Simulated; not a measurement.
C3H7NSe, SMILES `C/N=C\[Se]C`, relaxed with RKS PBE0-D4/def2-TZVP from a PBE-D4/def2-SVP geometry. The force threshold is 0.005 eV/Å; the program also tests the step.

Total charge 0; spin multiplicity 1.

Start:

```xyz
12

C    -1.164   -1.808   -1.095
N    -0.849   -1.504    0.279
C    -0.267   -0.419    0.585
Se    0.286    1.010   -0.620
C     1.320    2.002    0.721
H    -1.125   -2.904   -1.263
H    -2.203   -1.484   -1.326
H    -0.482   -1.310   -1.829
H    -0.029   -0.189    1.645
H     1.347    3.061    0.403
H     0.815    1.936    1.704
H     2.351    1.609    0.794
```

How much energy does the relaxation release, and in how many steps? (Best estimate.)

The program gave: 1.55 kcal/mol, in 23 steps, 3 of them rejected.

Which bonds change most? (Best estimate.)

The calculation gave: C3–Se4 from 1.950 to 1.919 Å; Se4–C5 from 1.962 to 1.943 Å; C1–H8 from 1.119 to 1.100 Å; C3–H9 from 1.110 to 1.091 Å.

Give the relaxed structure. (An estimate is asked.)

The calculation gave: 
```xyz
12

C    -1.157   -1.771   -1.090
N    -0.714   -1.570    0.264
C    -0.143   -0.497    0.572
Se    0.228    0.987   -0.585
C     1.229    2.012    0.727
H    -1.270   -2.837   -1.287
H    -2.134   -1.297   -1.237
H    -0.461   -1.346   -1.827
H     0.190   -0.330    1.598
H     1.462    2.970    0.266
H     0.619    2.180    1.613
H     2.153    1.499    0.985
```

Wall time of a run on this molecule (12 atoms): PBE0-D4/def2-TZVP relaxation, 37 s. It ran on 4 threads of AMD EPYC 9R45. The host was shared, and the program was a development build.
